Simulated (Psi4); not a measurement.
Input for Psi4:
```
memory 2 GB

molecule mol {
1 3
  C     1.200912   -0.354090   -0.260352
  N     0.155141    0.394165    0.264962
  C    -1.196764   -0.024490   -0.005583
  H     1.056730   -0.730615   -1.256111
  H     2.188297   -0.053528    0.034763
  H     0.305443    0.674538    1.225927
  H    -1.482562   -0.937816    0.533842
  H    -1.296212   -0.215077   -1.073546
  H    -1.882568    0.774819    0.275993
}

set basis 3-21g
set reference uks

energy('b3lyp')
print_variables()
```

What nuclear repulsion energy does B3LYP/3-21G (Psi4 1.11) give?

78.0546 Eh

Predict the total energy from B3LYP/3-21G.

-133.4050 Eh

Estimate the <S^2> that B3LYP/3-21G returns for this input.

2.005

Estimate the number of basis functions that B3LYP/3-21G returns for this input.

39

These values belong to a triplet, an excited state of this cation: the ground state of CH2NHCH3+ is a closed-shell singlet (an iminium ion). The SCF solution isn't shown to be the lowest triplet either.
